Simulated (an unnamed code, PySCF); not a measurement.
C$_{2}$H$_{6}$AlCl, triplet, at a GFN2-xTB geometry (such geometries of metal compounds can be far from the true shape) (a higher spin typed on purpose: for a closed-shell molecule this is an excited state). Base run: PySCF with CASSCF(6,7)/6-31G.

PySCF was given this input:
```python
from pyscf import gto, scf, mcscf
import numpy

mol = gto.Mole()
mol.atom = '''
    Al    0.27664364    0.58645733    0.37557235
    C     1.86366038   -0.79424511   -0.10523736
    H     1.48910464   -1.74724887   -0.46464573
    H     2.52927026   -0.92151244    0.73957456
    H     2.35670155   -0.25398768   -0.90881866
    C    -0.26837980   -0.98023549    1.75563119
    H    -0.48017367   -1.91904057    1.25416244
    H    -1.17868337   -0.56240006    2.17690490
    H     0.49088133   -1.09933307    2.51870326
    Cl   -1.08089127    0.56038006   -1.18239320
'''
mol.basis = '6-31g'
mol.spin = 2
mol.verbose = 4
mol.build()

mf = scf.ROHF(mol)
mf.kernel()
mc = mcscf.CASSCF(mf, 7, 6)
mc.fix_spin_(ss=2.0)
mc.kernel()
occ = numpy.linalg.eigvalsh(mc.fcisolver.make_rdm1(mc.ci, mc.ncas, mc.nelecas))[::-1]
ss = mc.fcisolver.spin_square(mc.ci, mc.ncas, mc.nelecas)[0]
print('natural occupations', occ.round(4), ' <S^2>', round(ss, 4))
```

Programs used: unnamed code, PySCF; a row that names a program was run with it.

Each row names what was changed in the base input (with any setting that the change needs).

```csv
change,ΔE vs base (kcal/mol),natural occupations,<S^2> of the state,outcome
base,0.000,1.98 1.95 1.01 0.99 0.03 0.02 0.02,2.00,converged
fix_spin_ = off,0.000,1.98 1.95 1.01 0.99 0.03 0.02 0.02,2.00,converged
"active space = 10 electrons, 8 orbitals",(withheld),(withheld),2.00,converged
"active space = 4 electrons, 5 orbitals",(withheld),(withheld),2.00,converged
"active space = 6 electrons, 8 orbitals",(withheld),(withheld),2.00,converged
solver = newton,8.70,1.99 1.95 1.01 0.99 0.03 0.02 0.00,2.00,converged
state_average = 2 states,1.82,-,-,converged
correction = SC-NEVPT2,-138.6,1.98 1.95 1.01 0.99 0.03 0.02 0.02,2.00,converged
"active space = 8 electrons, 8 orbitals",5.67,1.99 1.99 1.95 1.01 0.99 0.03 0.02 0.01,2.00,converged
"active space = 6 electrons, 5 orbitals",-,-,-,not converged
"code = unnamed; correction = SC-NEVPT2, all electrons",-138.7,-,-,converged
```

Some entries are withheld; supply them.


- active space = 10 electrons, 8 orbitals, ΔE vs base (kcal/mol): 10.55
- active space = 10 electrons, 8 orbitals, natural occupations: 2.00 2.00 2.00 1.95 1.01 0.99 0.03 0.02
- active space = 4 electrons, 5 orbitals, ΔE vs base (kcal/mol): 12.95
- active space = 4 electrons, 5 orbitals, natural occupations: 1.95 1.01 0.99 0.03 0.02
- active space = 6 electrons, 8 orbitals, ΔE vs base (kcal/mol): -3.37
- active space = 6 electrons, 8 orbitals, natural occupations: 1.98 1.96 1.01 0.99 0.03 0.02 0.02 0.00

Active orbitals are taken around the Fermi level unless the row says otherwise; CASSCF can end in different local minima, and two programs can end on different orbitals. State-averaged rows give the lowest state.

Open shells are given as the SCF converged; they aren't shown to be the lowest states, and a large step between rows can be another state.

The unnamed code warned in this series: other orbitals give a lower active-space energy.
